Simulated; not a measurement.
Trial structure: MoH6, start shape: trigonal prismatic.

```xyz
7

Mo     0.0000     0.0000     0.0000
H      1.3525     0.0000     1.1757
H     -0.6763     1.1713     1.1757
H     -0.6763    -1.1713     1.1757
H      1.3525     0.0000    -1.1757
H     -0.6763     1.1713    -1.1757
H     -0.6763    -1.1713    -1.1757
```
Charge 0, spin multiplicity 1.

Calculation: PBE/def2-TZVP with def2 ECPs, restricted as run.

After 5 energy evaluations the energy has fallen by 4.31 kcal/mol and the intended bonds are there, in a shape that is trigonal prismatic. The end point (D3h): saddle of order 5, 1682i, 432i, 432i, 252i, 252i cm⁻¹. The 1682i mode moves all six H atoms equally. The symmetry of the start probably held the run here.
Displaced along the 1682i mode, the structure relaxes by a further 50.7 kcal/mol and now the bonds are those of the previous point, in a shape that is six-coordinate with largest angles of 117° and 117° (now against before: H–Mo 1.64/1.69 against 1.72 Å; sorted bond angles differing by up to 31°). The end point (C3v): minimum.

Final geometry:
Distances (Å): Mo1–H2 1.644, Mo1–H3 1.644, Mo1–H4 1.644, Mo1–H5 1.691, Mo1–H6 1.691, Mo1–H7 1.691; angles (°): H2–Mo1–H3 61.0, H2–Mo1–H4 61.0, H2–Mo1–H5 64.0, H2–Mo1–H6 115.3, H2–Mo1–H7 115.3, H3–Mo1–H4 61.0, H3–Mo1–H5 115.3, H3–Mo1–H6 64.0, H3–Mo1–H7 115.3, H4–Mo1–H5 115.3, H4–Mo1–H6 115.3, H4–Mo1–H7 64.0, H5–Mo1–H6 117.2, H5–Mo1–H7 117.2, H6–Mo1–H7 117.2.

Bonds are judged by distance (1.2 times the sum of covalent radii, 1.32 for bridging hydrogen, 1.5 where pieces are held stiffly; atoms across a flat four-ring of two O, N, S or halogen bridges, and doubly bridged s-block atoms, are not joined).
